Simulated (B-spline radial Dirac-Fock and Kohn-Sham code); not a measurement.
Photoemission from Bk at 2940 eV, detector at θ = 45°, φ = 0°

System: the free berkelium atom in the configuration [Rn] 5f9 7s2. Method: Dirac-Hartree-Slater photoionisation with a Latter tail; cross sections with all multipoles, angular parameters from the dipole term and its interference with E2. Computed with a radial B-spline solver. Thresholds are tabulated edges, those marked * orbital energies of the model. For linearly polarised light dσ/dΩ = σ/(4π) [1 + β P₂(cos θ) + (δ + γ cos²θ) sin θ cos φ], with θ from the polarisation vector and φ the angle between the beam and the projection of the electron momentum on the plane normal to the polarisation. The dipole factor is 1 + βP₂ and the non-dipole term is the rest of the bracket. Open shells are filled statistically over j.

```csv
subshell,threshold (eV),σ (kb),β,γ,δ,dipole factor,non-dipole term,dσ/dΩ (kb/sr)
4s,1748.0,12.0,1.53,1.00,0.002,1.383,+0.356,1.66
4p1/2,1558.0,13.2,1.35,0.77,0.014,1.337,+0.282,1.70
4p3/2,1249.0,45.0,1.33,0.30,0.005,1.332,+0.109,5.16
4d3/2,955.0,59.2,1.13,-0.06,0.012,1.283,-0.012,5.99
4d5/2,898.0,84.0,1.29,-0.07,0.012,1.323,-0.015,8.74
4f5/2,511.0,53.6,1.07,0.32,0.109,1.268,+0.191,6.23
4f7/2,495.0,66.8,1.06,0.35,0.110,1.266,+0.202,7.79
5s,399.0,3.97,1.63,0.67,-0.002,1.408,+0.235,0.519
5p1/2,326.0,4.23,1.61,0.41,-0.016,1.403,+0.134,0.518
5p3/2,237.0,11.9,1.52,0.13,-0.007,1.380,+0.040,1.35
5d3/2,130.0,12.1,1.32,-0.04,0.016,1.329,-0.004,1.28
5d5/2,117.0,16.8,1.42,-0.02,0.014,1.354,+0.002,1.81
5f5/2,9.29*,3.48,1.13,0.39,0.102,1.282,+0.209,0.413
5f7/2,7.65*,4.20,1.11,0.41,0.102,1.277,+0.219,0.500
6s,58.40*,0.839,1.65,0.60,-0.003,1.412,+0.210,0.108
6p1/2,37.02*,0.755,1.65,0.34,-0.017,1.412,+0.110,0.0914
6p3/2,24.13*,1.80,1.55,0.10,-0.007,1.387,+0.031,0.203
7s,5.42*,0.0670,1.65,0.59,-0.003,1.413,+0.206,0.00863
```
